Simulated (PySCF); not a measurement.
Compound: 5-methyldihydro-3(2H)-furanone, C5H8O2.
Cartesian coordinates in Å at the GFN2-xTB level; atoms count from 1:
```xyz
15
C5H8O2 angstrom
C      1.9666   -0.3783   -0.2077
C      0.6305    0.0843    0.3481
C     -0.4890   -0.9580    0.2485
C     -1.7248   -0.1197    0.0128
O     -2.8692   -0.4728    0.0597
C     -1.2230    1.2823   -0.2858
O      0.1732    1.2017   -0.4094
H      1.8559   -0.6616   -1.2512
H      2.3322   -1.2289    0.3609
H      2.6892    0.4302   -0.1457
H      0.7507    0.3938    1.4006
H     -0.3459   -1.6034   -0.6216
H     -0.5905   -1.5868    1.1304
H     -1.6441    1.6845   -1.2098
H     -1.5163    1.9406    0.5483
```

Vertical excitations from PySCF (density fitting, frozen core in the response, grid level 2 and gas phase unless stated; continuum runs use non-equilibrium linear response for the excitations) on a GFN2-xTB geometry. Reference run:

| settings | S1, eV (f) | S2, eV (f) | S3, eV (f) | S4, eV (f) | S5, eV (f) | S6, eV (f) | T1, eV (Tamm–Dancoff) | mean α (au) |
| --- | --- | --- | --- | --- | --- | --- | --- | --- |
| B3LYP/def2-SVPD, full TDDFT, 8 singlets | 4.21 (0.000) | 5.55 (0.008) | 6.48 (0.012) | 7.12 (0.028) | 7.21 (0.012) | 7.32 (0.003) | 3.71 | 64.9 |

Task: What do these settings give: (1) HF/6-311+G(2d,p), IEF-PCM water, energy threshold 1e-08 Eh, TDHF, 25 singlets; (2) PBE0/3-21G, IEF-PCM chloroform, energy threshold 1e-07 Eh, level shift 0.1 Eh, full TDDFT, 25 singlets?

Result: 
| settings | S1, eV (f) | S2, eV (f) | S3, eV (f) | S4, eV (f) | S5, eV (f) | S6, eV (f) | T1, eV (Tamm–Dancoff) | mean α (au) |
| --- | --- | --- | --- | --- | --- | --- | --- | --- |
| HF/6-311+G(2d,p), IEF-PCM water, energy threshold 1e-08 Eh, TDHF, 25 singlets | 5.15 (0.000) | 8.41 (0.043) | 8.85 (0.025) | 9.17 (0.201) | 9.37 (0.058) | 9.55 (0.020) | 4.63 | 76.3 |
| PBE0/3-21G, IEF-PCM chloroform, energy threshold 1e-07 Eh, level shift 0.1 Eh, full TDDFT, 25 singlets | 4.30 (0.001) | 5.67 (0.014) | 7.65 (0.011) | 8.47 (0.012) | 8.55 (0.027) | 8.70 (0.021) | 3.71 | 59.1 |

(1) S1 moves by +0.94 eV; functional, basis and environment change together, so the shift can't be laid on one. (2) S1 moves by +0.09 eV; functional, basis and environment change together, so the shift can't be laid on one. States are counted by energy in each run and needn't keep their character from row to row.

All basis functions are spherical, in the Pople sets too.

Task: Which orbital pairs make up S1 in each run, and how does it sit against the orbital gap?

Result: 
```json
{"settings": "B3LYP/def2-SVPD, full TDDFT, 8 singlets", "S1 configurations (weight)": "H→L 0.94", "S1 (eV)": "4.21", "orbital gap (eV)": "5.91", "S1 − gap (eV)": "-1.70"}
{"settings": "HF/6-311+G(2d,p), IEF-PCM water, energy threshold 1e-08 Eh, TDHF, 25 singlets", "S1 configurations (weight)": "H→L+8 0.35, H→L+9 0.14, H→L+6 0.12", "S1 (eV)": "5.15", "orbital gap (eV)": "13.01", "S1 − gap (eV)": "-7.86"}
{"settings": "PBE0/3-21G, IEF-PCM chloroform, energy threshold 1e-07 Eh, level shift 0.1 Eh, full TDDFT, 25 singlets", "S1 configurations (weight)": "H→L 0.83, H−1→L 0.15", "S1 (eV)": "4.30", "orbital gap (eV)": "6.45", "S1 − gap (eV)": "-2.15"}
```

The structure is a single GFN2-xTB conformer; no vibrational corrections.

Wall time of the runs with 15 atoms in the input: TDDFT PBE0/3-21G, 22 s on one thread of Intel Xeon at 2.7 GHz; TDDFT B3LYP/def2-SVPD, 30 s on one thread (processor not recorded); TDDFT HF/6-311+G(2d,p), 38 s on one thread of Intel Xeon at 2.7 GHz. This isn't a like-for-like benchmark. Some hosts were shared, so the times are rough.
